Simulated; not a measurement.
`BCB(B)F` + `BF` → `BB(F)BF` + `BC`  (formal exchange of groups at a B–C bond)

Calculated with an electronic-structure code (gas phase, PBE0-D4/def2-TZVP geometries, no zero-point term in ΔE). CCSD(T)/CBS is the MP2 limit (def2-TZVPP, def2-QZVPP) plus CCSD(T) − MP2 in def2-TZVPP, frozen cores. This one scheme is used for every species. Functionals use def2-TZVPP. B3LYP here is the variant with VWN-RPA as its local correlation; programs differ in this. HSE06 is defined as in plane-wave codes. One conformer a species, not always the lowest.

```csv
level,ΔE (kcal/mol)
LDA (SPW92),13.5
B97M-V,13.1
B3LYP-D4,13.4
CAM-B3LYP-D4,13.6
revPBE,11.3
HSE06,12.9
CCSD(T)/def2-SVP,15.4
MP2/def2-QZVPP,16.5
```

Q: What does CCSD(T)/CBS give? (Estimate.)

A: the program gave: +14.6 kcal/mol. The listed levels differ from it by -1.1, -1.5, -1.2, -1.0, -3.3, -1.7, 0.8, 1.9 kcal/mol.

Largest T1 diagnostic among the species: 0.014.

From BLYP to BHLYP (50 % exact exchange), in def2-TZVPP and without D4, ΔE moves by +1.8 kcal/mol. At CCSD(T), def2-SVP lies +0.8 kcal/mol from the extrapolated value and def2-TZVPP +0.2 kcal/mol. Leaving LDA and LC-ωPBE aside and taking each functional with its dispersion term where it has one, the values, not all of them listed here, spread over 2.3 kcal/mol, from PBE-D4 to PBE-QIDH. LDA lies +1.5 kcal/mol from PBE without D4.

CCSD(T)/CBS has its own doubt, a few kJ/mol and more with outer-core shells, so smaller differences from it don't rank the levels.

Wall-clock times of runs on species here (4 to 11 atoms): PBE0-D4/def2-TZVPP single point (4 runs), 0.3 to 4 s each; CCSD(T)/def2-SVP single point (4 runs), 0.2 to 7 s each; B97M-V/def2-TZVPP single point (4 runs), 1.1 to 14 s each; PBE0-D4/def2-TZVP vibrational analysis (4 runs), 2.1 s to 3.6 min each. They ran on 2 threads of Arm Neoverse V1 (where recorded). Some hosts were shared, and the program was a development build.
